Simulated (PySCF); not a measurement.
## [Ra(NH3)2]2+ at several levels of theory

Computed with PySCF 2.14.0 (density fitting, no spin-orbit coupling) at the geometry relaxed with PBE0:

```xyz
9
[Ra(NH3)2]2+ (singlet)
Ra    0.0000   -1.4950   -0.0002
N    -0.0026    0.2226    2.2965
H     0.8020    0.8555    2.3784
H    -0.8073    0.8555    2.3766
H    -0.0036   -0.2711    3.1979
N     0.0026    0.2221   -2.2963
H     0.8076    0.1044   -2.9237
H    -0.8011    0.1044   -2.9255
H     0.0024    1.2311   -2.1038
```

```tsv
level	basis	state	HOMO (eV)	gap (eV)	charge on Ra1 (e)	dipole about the centre of mass (D)	largest force component (eV/Å)
PBE0	Ra CRENBL with ECP78, N def2-SVP, H def2-SVP	singlet	-17.68	8.20	1.65	3.01	0.02
PBE0	Ra CRENBL with ECP78, N def2-TZVP, H def2-TZVP	singlet	-17.77	8.27	1.79	2.95	0.42
PBE0	Ra cc-pVDZ-X2C, N x2c-SVPall, H x2c-SVPall	singlet	-17.74	8.02	1.56	2.88	0.12
```

Charges are Mulliken's, which hang on the basis. The relaxation used the grid (50, 194), these runs (75, 302) or, all-electron (x2c bases, spin-free X2C Hamiltonian), (99, 590).

Task: Order these levels, in the first row's basis, by the HOMO–LUMO gap they give here, smallest first.
A. r2SCAN
B. M06-L
C. TPSSh
D. CAM-B3LYP

Result: B (6.97 eV), A (7.12 eV), C (7.19 eV), D (10.24 eV).

Task: And their other results?

Result: 
| level | state | HOMO (eV) | gap (eV) | charge on Ra1 (e) | dipole about the centre of mass (D) | largest force component (eV/Å) |
| --- | --- | --- | --- | --- | --- | --- |
| M06-L | singlet | -16.44 | 6.97 | 1.69 | 2.88 | 0.11 |
| r2SCAN | singlet | -16.44 | 7.12 | 1.66 | 2.99 | 0.08 |
| TPSSh | singlet | -16.86 | 7.19 | 1.65 | 3.00 | 0.14 |
| CAM-B3LYP | singlet | -19.10 | 10.24 | 1.65 | 2.96 | 0.07 |

In the first row's basis the gap widens with exact exchange: 7.0 to 7.1 eV for M06-L, r2SCAN (none); 7.2 to 8.2 eV for TPSSh, PBE0 (a fixed share); 10.2 eV for CAM-B3LYP (rising or full at long range).

No frequency check is given that shows the relaxed geometry to be a minimum, and it was reached by following one of several unstable modes of a saddle point.

Run times: 7 timed runs behind this (inputs of 9 atoms) needed 5.9 to 46 s of wall time each (median 7.5 s), on 2 threads of Arm Neoverse V1. The hosts were shared with other jobs.
